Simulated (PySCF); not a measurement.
Levels of Lr(90+) from EOM-EA-GCCSD

Reference: closed-shell Lr(91+), [Ne] 3s2; one electron is added. Calculated with PySCF 2.14, two-component X2C-1e with screened spin-orbit coupling, an uncontracted even-tempered set (16 s from 15 bohr⁻², ratio 2.6; 15 p from 20 bohr⁻², ratio 2.6; 6 d from 20 bohr⁻², ratio 2.8; 4 f from 260 bohr⁻², ratio 2.8); frozen 1s2; the 48 highest virtual spinors dropped; of the others 50 kept and the rest restored at second order. No Breit or QED terms. Binding energies in eV.

```csv
level,Koopmans,second order,EOM-CCSD
3p1/2,15595.1,15596.0,15594.9
3p3/2,13677.3,13680.0,13680.2
3d3/2,13331.8,13345.8,13305.1
3d5/2,12958.1,12956.0,12958.0
```

Electric-dipole lines between these computed levels:

```
lower  upper  ΔE (eV)  vacuum wavelength (nm)
3p1/2  3d3/2   2289.8                  0.5415
3p3/2  3d3/2   375.19                   3.305
3p3/2  3d5/2   722.25                   1.717
```

In EOM-CCSD the overlap with the one-orbital guess is low for 3d3/2 (weight 0.61). That can mean mixing with two-particle, one-hole states, where second order and EOM-CCSD lose accuracy, or only a rotation among the degenerate components of the shell; the terms of those configurations are not listed.

For comparison, the ionisation energy of Lr(90+) is 15600 ± 300 eV (theoretical estimate listed by NIST; NIST Atomic Spectra Database, ionization energies).

Only part of the computed levels is shown.
